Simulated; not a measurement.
Values are calculated unless marked as measured or tabulated.
All-electron atom: Sg12+ in [Rn] 5f7 6f1 (not the ground configuration).

Code: a radial shooting solver on a logarithmic mesh with Libxc functionals. Model: Dirac Kohn-Sham, PBEsol, spin-unpolarised, spherical densities, point nucleus; open shells fill j = l - 1/2 first.

Energy parts (hartree):
| part | energy |
|---|---|
| total | -40770.6262 |
| kinetic | 55792.4540 |
| electron-nucleus | -109904.3499 |
| Hartree | 13951.5282 |
| exchange-correlation | -610.2584 |

Orbitals (lengths in bohr, moments of r in powers of bohr):
orbital  occ.  eigenvalue (hartree)       <r^4>   <1/r>
1s1/2       2             -6105.209   8.686e-08   165.7
2s1/2       2             -1215.362  0.00001086   43.42
2p1/2       2             -1175.961   5.913e-06   43.13
2p3/2       4             -882.2921  0.00001511   26.91
3s1/2       2             -326.8672   0.0003888   15.37
3p1/2       2             -309.2681   0.0003213   15.20
3p3/2       4             -239.1254   0.0006324   10.88
3d3/2       4             -213.4803   0.0003855   10.78
3d5/2       6             -200.7453   0.0004607   10.07
4s1/2       2             -96.65520    0.007407   6.558
4p1/2       2             -88.47997    0.007296   6.422
4p3/2       4             -68.90661     0.01315   4.946
4d3/2       4             -56.66231     0.01274   4.779
4d5/2       6             -53.33716     0.01476   4.526
4f5/2       6             -37.23502     0.01269   4.305
4f7/2       8             -36.27844     0.01359   4.211
5s1/2       2             -30.06041      0.1102   3.022
5p1/2       2             -26.56538      0.1233   2.904
5p3/2       4             -21.09028      0.2172   2.344
5d3/2       4             -16.08314      0.2904   2.151
5d5/2       6             -15.25812      0.3351   2.053
5f5/2       6              -9.35645      0.6503   1.723
5f7/2       1              -9.18029      0.6942   1.689
6s1/2       2             -10.92128       1.576   1.425
6p1/2       2              -9.61388       1.977   1.335
6p3/2       4              -8.19802       3.325   1.121
6f5/2       1              -4.35891       15.33  0.7579
6f7/2       0              -4.31911       15.99  0.7495

The highest occupied level is 6f5/2 at -118.61 eV. The density falls to 0.001 e/bohr^3 at r = 2.84 bohr.

Run time: the calculation behind this took 0.25 s (wall time) on one thread (processor not recorded).
